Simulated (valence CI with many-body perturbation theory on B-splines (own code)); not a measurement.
**Ds XCVII: electric-dipole lines**

Computed by valence CI with perturbative core correlation (CI+MBPT): four valence electrons over a frozen Dirac-Fock core [Ne], a basis of 11 s, 11 p, 9 d, 7 f, 5 g, 2 h, 1 i functions for each j, with the one-electron correlation potential Σ1 (screened to all orders), the two-electron term Σ2, the three-electron term Σ3, Breit, model QED; selected single and double excitations, second order for the rest (own B-spline code, finite nucleus).

No measured spectrum was set against this ion. As an estimate, large intervals hold to a few tenths of a per cent, small ones and those within an open d or f shell to about a per cent.

Lines 201 to 250 of 279 in falling wavelength, among levels below 6852.5 eV, chosen from the strongest by gf and those to the six lowest levels. Wavelengths and rates use the calculated energies. Electric multipoles are in the length gauge, E1 and E2 with the static RPA response of the core. Weak lines are less certain than strong ones. Lines between different terms over intervals too small for the method are left out, as are lines whose strength nearly cancels. The highest levels of a list are the least certain.

Levels are named by their leading jj configuration (3d3/2^4 stands for four electrons in 3d with j = 3/2), which in mixed levels can hold well under half, so a name can repeat and another be missing. Letters in brackets count levels of one name in rising energy.

```tsv
λ vac (nm)	Upper	Lower	A (s⁻¹)	S (a.u.) with core polarisation	S without
0.3946	(3s^2 3p3/2 3d3/2) J=0	(3s^2 3p1/2 3p3/2) J=1	1.87e+14	5.68e-03	5.74e-03
0.3945	(3s^2 3p3/2 3d3/2) J=1	(3s^2 3p1/2 3p3/2) J=1	2.33e+14	2.11e-02	2.14e-02
0.3941	(3s^2 3p3/2 3d3/2) J=2	(3s^2 3p1/2 3p3/2) J=1	7.28e+13	1.10e-02	1.11e-02
0.3941	(3s^2 3p1/2 3d3/2) J=1	(3s^2 3p1/2^2) J=0	2.68e+14	2.43e-02	2.45e-02
0.3939	(3s 3p1/2 3d3/2^2) J=1 [b]	(3s 3p1/2^2 3d3/2) J=1	1.88e+14	1.70e-02	1.72e-02
0.3939	(3s^2 3d3/2 3d5/2) J=1	(3s^2 3p1/2 3d5/2) J=2	2.18e+14	1.98e-02	2.00e-02
0.3931	(3s 3p1/2 3d3/2^2) J=2 [b]	(3s 3p1/2^2 3d3/2) J=1	4.94e+13	7.40e-03	7.48e-03
0.3923	(3s 3p1/2 3p3/2 3d3/2) J=2 [e]	(3s 3p1/2^2 3p3/2) J=2	7.98e+13	1.19e-02	1.20e-02
0.3912	(3s 3p1/2 3p3/2 3d3/2) J=1 [d]	(3s 3p1/2^2 3p3/2) J=2	1.90e+12	1.68e-04	1.70e-04
0.3890	(3s 3p1/2 3p3/2 3d3/2) J=2 [f]	(3s^2 3p1/2 3d3/2) J=2	1.01e+14	1.46e-02	1.48e-02
0.3884	(3s 3p1/2 3p3/2 3d3/2) J=2 [f]	(3s 3p1/2^2 3p3/2) J=1	1.37e+09	1.98e-07	1.86e-07
0.3843	(3s 3p1/2 3p3/2 3d3/2) J=2 [f]	(3s 3p1/2^2 3p3/2) J=2	3.73e+12	5.22e-04	5.27e-04
0.3833	(3s^2 3d3/2^2) J=0 [b]	(3s 3p1/2^2 3p3/2) J=1	1.59e+12	4.42e-05	4.46e-05
0.3522	(3s 3p1/2 3p3/2 3d5/2) J=2 [a]	(3s^2 3p1/2 3d3/2) J=2	6.78e+09	7.30e-07	7.38e-07
0.3517	(3s 3p1/2 3p3/2 3d5/2) J=2 [a]	(3s 3p1/2^2 3p3/2) J=1	1.06e+11	1.14e-05	1.15e-05
0.3507	(3s 3p1/2 3p3/2 3d5/2) J=3 [a]	(3s^2 3p1/2 3d3/2) J=2	8.37e+09	1.25e-06	1.26e-06
0.3490	(3s 3p1/2 3p3/2 3d5/2) J=3 [b]	(3s^2 3p1/2 3d3/2) J=2	9.67e+08	1.42e-07	1.43e-07
0.3484	(3s 3p1/2 3p3/2 3d5/2) J=1 [a]	(3s^2 3p1/2 3d3/2) J=2	1.59e+11	9.96e-06	1.01e-05
0.3483	(3s 3p1/2 3p3/2 3d5/2) J=2 [a]	(3s 3p1/2^2 3p3/2) J=2	6.03e+11	6.29e-05	6.35e-05
0.3479	(3s 3p1/2 3p3/2 3d5/2) J=1 [a]	(3s 3p1/2^2 3p3/2) J=1	7.06e+11	4.40e-05	4.45e-05
0.3475	(3s 3p1/2 3p3/2 3d5/2) J=2 [b]	(3s^2 3p1/2 3d3/2) J=2	6.85e+11	7.09e-05	7.17e-05
0.3471	(3s 3p1/2 3p3/2 3d5/2) J=2 [b]	(3s 3p1/2^2 3p3/2) J=1	4.22e+11	4.35e-05	4.40e-05
0.3469	(3s 3p1/2 3p3/2 3d5/2) J=3 [a]	(3s 3p1/2^2 3p3/2) J=2	2.46e+11	3.54e-05	3.59e-05
0.3468	(3s 3p1/2 3p3/2 3d5/2) J=3 [c]	(3s^2 3p1/2 3d3/2) J=2	4.68e+10	6.75e-06	6.82e-06
0.3461	(3s 3p1/2 3p3/2 3d5/2) J=1 [b]	(3s^2 3p1/2 3d3/2) J=2	4.51e+09	2.77e-07	2.81e-07
0.3456	(3s 3p1/2 3p3/2 3d5/2) J=1 [b]	(3s 3p1/2^2 3p3/2) J=1	1.68e+11	1.03e-05	1.04e-05
0.3456	(3s^2 3p3/2 3d5/2) J=2	(3s^2 3p1/2 3p3/2) J=2	2.89e+11	2.94e-05	2.97e-05
0.3452	(3s 3p1/2 3p3/2 3d5/2) J=3 [b]	(3s 3p1/2^2 3p3/2) J=2	1.87e+09	2.66e-07	2.70e-07
0.3446	(3s 3p1/2 3p3/2 3d5/2) J=1 [a]	(3s 3p1/2^2 3p3/2) J=2	1.17e+10	7.11e-07	7.21e-07
0.3443	(3s^2 3p3/2 3d5/2) J=2	(3s^2 3p1/2 3p3/2) J=1	7.65e+09	7.71e-07	7.81e-07
0.3442	(3s 3p1/2 3p3/2 3d5/2) J=2 [c]	(3s^2 3p1/2 3d3/2) J=2	2.85e+10	2.87e-06	2.90e-06
0.3439	(3s 3p1/2 3p3/2 3d5/2) J=3 [d]	(3s^2 3p1/2 3d3/2) J=2	1.03e+09	1.44e-07	1.45e-07
0.3438	(3s 3p1/2 3p3/2 3d5/2) J=1 [c]	(3s^2 3p1/2 3d3/2) J=2	4.97e+10	2.99e-06	3.01e-06
0.3438	(3s 3p1/2 3p3/2 3d5/2) J=2 [b]	(3s 3p1/2^2 3p3/2) J=2	6.53e+11	6.54e-05	6.61e-05
0.3438	(3s 3p1/2 3p3/2 3d5/2) J=2 [c]	(3s 3p1/2^2 3p3/2) J=1	2.43e+11	2.43e-05	2.46e-05
0.3434	(3s 3p1/2 3p3/2 3d5/2) J=1 [c]	(3s 3p1/2^2 3p3/2) J=1	7.00e+10	4.20e-06	4.25e-06
0.3431	(3s 3p1/2 3p3/2 3d5/2) J=3 [c]	(3s 3p1/2^2 3p3/2) J=2	1.06e+12	1.48e-04	1.50e-04
0.3430	(3s 3p1/2 3p3/2 3d5/2) J=0	(3s 3p1/2^2 3p3/2) J=1	2.69e+12	5.37e-05	5.42e-05
0.3427	(3s^2 3p3/2 3d5/2) J=3	(3s^2 3p1/2 3p3/2) J=2	9.72e+09	1.35e-06	1.36e-06
0.3423	(3s 3p1/2 3p3/2 3d5/2) J=1 [b]	(3s 3p1/2^2 3p3/2) J=2	4.72e+11	2.80e-05	2.83e-05
0.3421	(3s 3p1/2 3p3/2 3d5/2) J=2 [d]	(3s^2 3p1/2 3d3/2) J=2	1.44e+10	1.42e-06	1.44e-06
0.3417	(3s 3p1/2 3p3/2 3d5/2) J=2 [d]	(3s 3p1/2^2 3p3/2) J=1	2.27e+11	2.24e-05	2.26e-05
0.3408	(3s^2 3p3/2 3d5/2) J=1	(3s^2 3p1/2 3p3/2) J=2	4.44e+11	2.60e-05	2.63e-05
0.3405	(3s 3p1/2 3p3/2 3d5/2) J=2 [c]	(3s 3p1/2^2 3p3/2) J=2	8.62e+10	8.40e-06	8.50e-06
0.3403	(3s 3p1/2 3p3/2 3d5/2) J=3 [d]	(3s 3p1/2^2 3p3/2) J=2	2.55e+10	3.47e-06	3.50e-06
0.3402	(3s 3p1/2 3p3/2 3d5/2) J=1 [c]	(3s 3p1/2^2 3p3/2) J=2	1.26e+10	7.36e-07	7.41e-07
0.3397	(3s^2 3p3/2 3d5/2) J=1	(3s^2 3p1/2 3p3/2) J=1	2.46e+10	1.43e-06	1.44e-06
0.3385	(3s 3p1/2 3p3/2 3d5/2) J=2 [d]	(3s 3p1/2^2 3p3/2) J=2	4.06e+11	3.88e-05	3.93e-05
0.3372	(3s^2 3d3/2 3d5/2) J=2	(3s^2 3p1/2 3d3/2) J=2	6.14e+10	5.81e-06	5.88e-06
0.3368	(3s^2 3d3/2 3d5/2) J=2	(3s 3p1/2^2 3p3/2) J=1	4.06e+10	3.83e-06	3.87e-06
```

Timing: the run behind this took 5 min on one thread of AMD EPYC 7R43 (Zen 3). The host was shared with other jobs.
